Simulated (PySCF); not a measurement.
Order these species by their calculated properties.

Species are written as SMILES; each is one conformer at its optimised geometry, gas phase, non-relativistic unless stated. Electronic properties by PySCF.

The conformers computed, where there is a choice (atom-mapped SMILES and torsion angles):
- `[CH2:1]=[C:2]([CH3:3])[C@@:4]1([CH2:5][OH:6])[CH2:7][SiH2:8]1`: C1–C2–C4–C5 -125°, C2–C4–C5–O6 -161°, H–O6–C5–C4 -176°
- `[CH3:1][CH:2]([CH3:3])[Si@@H:4]([CH:5]=[O:6])[C@@H:7]([CH3:8])[F:9]`: C1–C2–Si4–C5 180°, C2–Si4–C5–O6 103°, C2–Si4–C7–C8 -52°
- `[CH3:1][CH2:2][CH2:3][SiH2:4][C:5]([F:6])([F:7])[F:8]`: C1–C2–C3–Si4 -178°, C2–C3–Si4–C5 -64°, C3–Si4–C5–F6 -53°
- `[CH3:1][O:2][CH2:3]/[C:4]([CH3:5])=[C:6](\[SiH3:7])[CH2:8][F:9]`: C1–O2–C3–C4 -75°, O2–C3–C4–C5 146°, C4–C6–C8–F9 -152°
- `[CH3:1][S:2][C:3]([SiH2:4][O:5][CH:6]=[O:7])=[C:8]([CH3:9])[CH3:10]`: C1–S2–C3–Si4 73°, S2–C3–Si4–O5 -124°, C3–Si4–O5–C6 -178°, Si4–O5–C6–O7 1°
- `[CH3:1][SiH2:2][C@H:3]([CH2:4][F:5])[O:6][CH:7]1[CH2:8][CH2:9]1`: C1–Si2–C3–C4 -173°, Si2–C3–C4–F5 168°, Si2–C3–O6–C7 -155°, C3–O6–C7–C8 80°
- `[H]/[N:6]=[C:5]1\[CH2:4][C@H:3]([CH2:2][CH3:1])[C:7]1[CH3:8]`: C1–C2–C3–C4 74°
- `[CH3:1][Si@@H:2]([OH:3])[Si@:4]([F:5])([SiH3:6])[O:7][SiH3:8]`: C1–Si2–Si4–F5 31°, Si2–Si4–O7–Si8 -72°, H–O3–Si2–C1 -53°
- `[CH3:1][O:2][C@@H:3]1[C@H:4]([SiH3:5])[C@H:6]1[O:7][CH:8]([F:9])[F:10]`: C1–O2–C3–C4 151°, C4–C6–O7–C8 -77°, C6–O7–C8–F9 -80°

The conformers of `CC[C@@H](OC)[Si@@H](N)O[SiH3]` aren't listed.

(1) Rank by HOMO energy, lowest first (PBE0/pcSseg-1 at GFN2-xTB geometries).
A. `C=C(C)[C@@]1(CO)C[SiH2]1`
B. `CSC([SiH2]OC=O)=C(C)C`
C. `COC/C(C)=C(\[SiH3])CF`
D. `[SiH3]O[Si@@H]([C@@H](CC)OC)N`
E. `CCC[SiH2]C(F)(F)F`
F. `CC(C)[Si@@H](C=O)[C@@H](C)F`

(2) Rank by smallest rotational constant, lowest first (GFN2-xTB).
A. `COC/C(C)=C(\[SiH3])CF`
B. `C[Si@@H](O)[Si@](F)([SiH3])O[SiH3]`
C. `C=C(C)[C@@]1(CO)C[SiH2]1`
D. `[H]/N=C1\C[C@H](CC)[C]1C` [radical]
E. `C[SiH2][C@H](CF)OC1CC1`
F. `CSC([SiH2]OC=O)=C(C)C`

(3) Rank by dipole moment, lowest first (PBE0/pcSseg-1 at GFN2-xTB geometries).
A. `C[SiH2][C@H](CF)OC1CC1`
B. `CC(C)[Si@@H](C=O)[C@@H](C)F`
C. `CCC[SiH2]C(F)(F)F`
D. `C[Si@@H](O)[Si@](F)([SiH3])O[SiH3]`

(4) By how much do the two ends of that ranking differ?

(5) Rank by HOMO–LUMO gap, highest first (PBE0/pcSseg-1 at GFN2-xTB geometries).
A. `CC(C)[Si@@H](C=O)[C@@H](C)F`
B. `CO[C@@H]1[C@H]([SiH3])[C@H]1OC(F)F`
C. `CCC[SiH2]C(F)(F)F`
D. `CC(=C(SC)[SiH2]OC=O)C`

(6) By how much do the two ends of that ranking differ?

Results:

(1) E (-8.91 eV), C (-7.19 eV), D (-7.08 eV), F (-6.95 eV), B (-6.41 eV), A (-6.19 eV).

(2) F (0.479 GHz), B (0.541 GHz), E (0.671 GHz), A (0.784 GHz), D (1.070 GHz), C (1.163 GHz).

(3) A (1.30 D), B (1.89 D), D (2.30 D), C (2.93 D).

(4) By 1.63 D, between `CCC[SiH2]C(F)(F)F` and `C[SiH2][C@H](CF)OC1CC1`.

(5) C (9.36 eV), B (8.44 eV), D (5.64 eV), A (5.37 eV).

(6) By 3.99 eV, between `CCC[SiH2]C(F)(F)F` and `CC(C)[Si@@H](C=O)[C@@H](C)F`.

Cost: 10 timed runs behind this (inputs of 17 to 24 atoms) needed 52 s to 2.3 min of wall time each (median 75 s), on one thread of various Arm Neoverse processors. The hosts were shared, so the times are rough.
